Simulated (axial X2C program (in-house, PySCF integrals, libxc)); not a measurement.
## Excited states of RgH by EOM-EE-CCSD

Calculated with an axial X2C code built on PySCF integrals: two-component X2C with atomic mean-field Coulomb and Gaunt terms, Gaussian nuclei, basis Rg dyall-acv3z, H dyall-av3z with contracted cores.

R = 1.528 Å (near the PBE0 minimum at charge 0 of the determinant lowest at the starting distance; the state shown can have its own minimum elsewhere).

Hartree–Fock spinors of RgH (one of each Kramers pair; a window near the gap, which can cut inner shells):

| ω | occupied | ε (eV) | character |
| --- | --- | --- | --- |
| 1/2 | yes | -16.61 | 43% Rg d, 37% H s, 12% Rg s |
| 3/2 | yes | -13.41 | 97% Rg d |
| 1/2 | yes | -13.11 | 71% Rg d, 13% Rg s, 9% H s |
| 3/2 | yes | -10.82 | 95% Rg d, 3% H p, 2% H d |
| 1/2 | yes | -10.63 | 47% Rg d, 36% Rg s, 7% H p |
| 5/2 | yes | -10.26 | 99% Rg d |
| 1/2 | no | 0.03 | 75% Rg p, 10% Rg d, 5% H p |
| 1/2 | no | 0.31 | 99% Rg p |
| 3/2 | no | 0.32 | 100% Rg p |
| 1/2 | no | 0.43 | 90% Rg p, 4% Rg d, 2% H s |
| 1/2 | no | 0.91 | 81% H s, 12% Rg s, 3% H p |
| 1/2 | no | 1.25 | 83% Rg p, 8% Rg s, 7% H p |

Vertical excitation energies from the closed-shell determinant state of RgH:

```
Ω  excitation (eV)   cm⁻¹  hole of the leading pair     particle of the leading pair  weight of the pair (for Ω = 0 its time-reversed partner can hold as much again)  singles weight
2            2.253  18170                 99% Rg dδ  39% Rg pσ, 20% Rg pπ, 17% Rg dσ                                                                             0.86            0.97
3            2.356  18999                 99% Rg dδ  43% Rg pσ, 18% Rg dσ, 15% Rg pπ                                                                             0.96            0.97
```

This point took 39 s on 1 thread of Intel(R) Xeon(R) Processor @ 2.30GHz, with other jobs on the host.

Reference electrons by ω block (each with its −ω partner): 1/2: 29, 3/2: 17, 5/2: 8, 7/2: 2. 12 electrons of RgH correlated (inner shells frozen), 88 natural virtual spinors (a truncated set); levels can be off by some tenths of an eV. Roots sought by Ω: (0: 5, 1: 4, 2: 3, 3: 1); rows need 60 % singles weight and stop where some Ω has no more roots. Missing are any skipped roots, higher Ω and states of a further excitation; these come out far too high here and may in truth be low or lowest. T1 of the reference 0.025 (Lee–Taylor). Number of frozen shells: Rg 6 s, 5 p, 3 d, 2 f; H none. Large amplitudes in the reference (orbital relaxation or multireference character) lower the reliability.
